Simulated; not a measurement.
Zn, configuration [Ar] 3d10 4s2.

Method: non-relativistic Kohn-Sham, exchange-only PBE, spin-polarised, spherical densities, point nucleus; computed with a radial shooting solver on a logarithmic mesh with Libxc functionals.

Energy parts (eV):
| part | energy |
|---|---|
| total | -48375.936 |
| kinetic | 48375.936 |
| electron-nucleus | -115908.043 |
| Hartree | 21043.916 |
| exchange | -1887.746 |

Orbitals (lengths in bohr, moments of r in powers of bohr; <r^-3> diverges for s and p1/2; r(max) is where P^2 peaks; r(90%) holds 90 % of the orbital's charge):
orbital,occ.,eigenvalue (eV),r(90%),<r^-3>,r(max)
1s,2,-9405.354,0.0910,-,0.03371
2s,2,-1131.344,0.355,-,0.1925
2p,6,-997.1228,0.326,756.0,0.1535
3s,2,-123.9168,1.04,-,0.5966
3p,6,-81.3149,1.11,97.09,0.5956
3d,10,-9.6003,1.61,9.491,0.5642
4s,2,-5.1674,4.33,-,2.136

The highest occupied level is 4s at -5.167 eV. The density falls to 0.001 e/bohr^3 at r = 4.26 bohr. Summed over all electrons, <r^2> = 34.55 bohr^2, which gives a Langevin (diamagnetic) susceptibility term of -27.4 x 10^-6 cm^3/mol.

Timing: the calculation behind this needed 0.26 s of wall time on one thread (processor not recorded).
